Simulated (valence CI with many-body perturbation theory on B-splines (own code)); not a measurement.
**Which ion has this spectrum?**

A relativistic CI+MBPT calculation for an atom or ion with 51 electrons gives these levels (cm⁻¹):

```tsv
J	Parity	E	g
5/2	odd	0	0.79
7/2	odd	340097	0.99
5/2	odd	354581	0.91
3/2	odd	363635	0.83
1/2	odd	386290	0.04
15/2	odd	388146	0.98
9/2	odd	404325	1.00
11/2	odd	417331	0.99
13/2	odd	424272	0.98
7/2	odd	449416	1.03
9/2	odd	476317	1.03
5/2	odd	494099	1.18
11/2	odd	510323	1.05
3/2	odd	516945	1.42
```

The energies are calculated, and their last digits are not significant.

(1) Which is it?
A. Fl63+
B. Nh62+
C. Ts66+
D. Lv65+

Results:

(1) A. Fl63+, ground level (4f5/2^5) J=5/2.

Time and hardware: the run behind this took 4.3 min (wall time) on one thread of Intel Xeon at 2.3 GHz. The host was shared with other jobs, which can slow a run.
